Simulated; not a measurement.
Lr, 103 electrons, occupied as [Hg] 5f14 6p5.75 7s2 7p1.25 (fractional occupations, a model configuration). All-electron calculation, scalar-relativistic Kohn-Sham, r2SCAN, spin-polarised, spherical densities, finite nucleus; open shells are filled with parallel spins first (spin-orbit coupling, left out, can overturn this in heavy ions); meta-GGA in the generalised Kohn-Sham scheme; Fermi nuclear charge, rms radius 5.95 fm (estimated from 0.836 A^(1/3) + 0.57 fm). Program: a radial shooting solver on a logarithmic mesh with Libxc functionals.

Normalised radial functions P(r) = r R(r), r in bohr:

r,5f down,7p up
0.002538,0.0000,0.0037
0.004168,0.0000,0.0078
0.006845,0.0001,0.0155
0.01115,0.0004,0.0280
0.01831,0.0025,0.0426
0.03007,0.0127,0.0437
0.04938,0.0564,0.0042
0.08109,0.1962,-0.0581
0.1332,0.4643,-0.0202
0.2169,0.5700,0.0867
0.3562,-0.0330,-0.0387
0.585,-0.9434,-0.0964
0.9606,-1.0006,0.1732
1.577,-0.4936,0.1101
2.57,-0.1370,-0.2977
4.22,-0.0192,-0.5111
6.929,-0.0010,-0.2928
11.38,0.0000,-0.0539

5f down: eigenvalue -16.207 eV, 1 radial node at r = 0.350 bohr, <r> = 0.982 bohr, 90 % of the charge inside 1.56 bohr. 7p up: eigenvalue -2.515 eV, 5 radial nodes at r = 0.0510, 0.144, 0.326, 0.709, 1.83 bohr, <r> = 4.86 bohr, 90 % of the charge inside 7.18 bohr.

Run time: the calculation behind this took 0.46 s of wall time on one thread (processor not recorded).
